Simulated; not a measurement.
Results of a calculation; reference values are marked as such.
Correlation energies from several functionals, in hartree. Species: Lu43+ [Ar] 3d10; Po+ [Hg] 6p3; Sr [Kr] 5s2; Zn2+ [Ar] 3d10. Code: a radial shooting solver on a logarithmic mesh with Libxc functionals. Model: non-relativistic Kohn-Sham, r2SCAN, spin-polarised, spherical densities, point nucleus; meta-GGA in the generalised Kohn-Sham scheme. Every spin shell is full or empty, so the densities are truly spherical. Functionals are evaluated on that one density, not self-consistently.

PW92: Lu43+ -3.5667; Po+ -8.6982; Sr -3.4405; Zn2+ -2.5745
Chachiyo: Lu43+ -3.5448; Po+ -8.6036; Sr -3.3918; Zn2+ -2.5358
PBE: Lu43+ -1.6523; Po+ -5.1324; Sr -1.8498; Zn2+ -1.3621
AM05: Lu43+ -3.3190; Po+ -8.2059; Sr -3.1804; Zn2+ -2.3738
OP (B88): Lu43+ -1.5747; Po+ -4.4145; Sr -1.7657; Zn2+ -1.3354
TPSS: Lu43+ -1.6559; Po+ -5.1281; Sr -1.8542; Zn2+ -1.3651
SCAN: Lu43+ -1.6360; Po+ -5.1560; Sr -1.8536; Zn2+ -1.3650
Tao-Mo: Lu43+ -1.5944; Po+ -5.0177; Sr -1.7694; Zn2+ -1.2995

Run times: 4 timed runs behind this took 0.2 to 0.41 s of wall time each, on one thread (processor not recorded).
